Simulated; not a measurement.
Correlation energies of C3H3F3O (`FC[C@]1(F)O[C@@H]1F`) by basis set

```tsv
atom	x (Å)	y (Å)	z (Å)
F1	-1.761	-1.462	0.171
C2	-1.018	-0.521	-0.498
C3	0.314	-0.362	0.162
F4	1.072	-1.473	0.082
O5	0.365	0.267	1.413
C6	0.984	0.913	0.349
F7	0.401	2.059	-0.050
H8	-1.548	0.432	-0.484
H9	-0.875	-0.857	-1.529
H10	2.066	1.003	0.386
```

Charge 0, multiplicity 1. The geometry is a stationary point of PBE0-D4/def2-TZVP. It is one conformer, not always the lowest. Frozen core, restricted reference. CBS rows extrapolate triple and quadruple zeta; past MP2 they add the triple-zeta difference.

| basis | HF (Eh) | MP2 corr. |
| --- | --- | --- |
| def2-TZVPP | -488.68406 | -1.45668 |
| def2-QZVPP | -488.70534 | -1.57955 |

(1) Estimate the CCSD correlation energy and the (T) correction in each basis where they were run (hartree).

Results:

(1) 
| basis | CCSD corr. | (T) |
| --- | --- | --- |
| def2-TZVPP | -1.47315 | -0.05343 |
| CBS(def2) | -1.68704 | as TZ |

Wall times of runs on this molecule (10 atoms): PBE0-D4/def2-TZVPP single point, 3 s; MP2/def2-QZVPP single point, 25 s; PBE0-D4/def2-TZVP relaxation, 27 s. They ran on 4 threads of Arm Neoverse V1. The hosts were shared, so the times are rough. The program was a development build.
